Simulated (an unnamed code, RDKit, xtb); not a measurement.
Species: pyridin-3-ylsilane, C5H7NSi (charge 0, singlet). SMILES: [SiH3]c1cccnc1

Atoms: Si1, C2, C3, C4, C5, N6, C7, H8, H9, H10, H11, H12, H13, H14. Bonds: Si1-C2, Si1-H8, Si1-H9, Si1-H10, C2-C3, C2-C7, C3-C4, C3-H11, C4-C5, C4-H12, C5-N6, C5-H13, N6-C7, C7-H14.

Optimised bond lengths (Å) and angles (degrees) at several levels: GFN-FF with xtb; MMFF94 with RDKit; UFF with RDKit; GFN1-xTB with xtb; GFN2-xTB with xtb; B3LYP-D3(BJ)/def2-TZVP with the unnamed code.

```tsv
coordinate	GFN-FF	MMFF94	UFF	GFN1-xTB	GFN2-xTB	B3LYP-D3(BJ)/def2-TZVP
Si1-C2	1.858	1.854	1.847	1.880	1.886	…
Si1-H8	1.468	1.486	1.471	1.452	1.462	…
Si1-H9	1.468	1.485	1.470	1.453	1.465	…
C2-C3	1.372	1.402	1.399	1.408	1.393	…
C2-C7	1.375	1.394	1.400	1.407	1.393	…
C3-C4	1.374	1.393	1.396	1.384	1.384	…
C3-H11	1.077	1.089	1.083	1.087	1.082	…
C4-C5	1.376	1.383	1.397	1.388	1.387	…
C2-Si1-H8	111.0	110.3	110.0	109.3	108.7	…
C2-Si1-H9	110.4	110.0	109.3	110.0	108.6	110.4
H8-Si1-H9	108.4	109.1	109.4	109.7	110.6	…
H9-Si1-H10	108.2	108.4	109.4	108.1	109.5	…
Si1-C2-C3	120.8	122.3	120.3	121.4	121.6	…
```

Fill in the missing entries.


- Si1-C2, B3LYP-D3(BJ)/def2-TZVP: 1.872
- Si1-H8, B3LYP-D3(BJ)/def2-TZVP: 1.480
- Si1-H9, B3LYP-D3(BJ)/def2-TZVP: 1.482
- C2-C3, B3LYP-D3(BJ)/def2-TZVP: 1.398
- C2-C7, B3LYP-D3(BJ)/def2-TZVP: 1.399
- C3-C4, B3LYP-D3(BJ)/def2-TZVP: 1.385
- C3-H11, B3LYP-D3(BJ)/def2-TZVP: 1.084
- C4-C5, B3LYP-D3(BJ)/def2-TZVP: 1.391
- C2-Si1-H8, B3LYP-D3(BJ)/def2-TZVP: 109.0
- H8-Si1-H9, B3LYP-D3(BJ)/def2-TZVP: 109.5
- H9-Si1-H10, B3LYP-D3(BJ)/def2-TZVP: 108.0
- Si1-C2-C3, B3LYP-D3(BJ)/def2-TZVP: 122.2
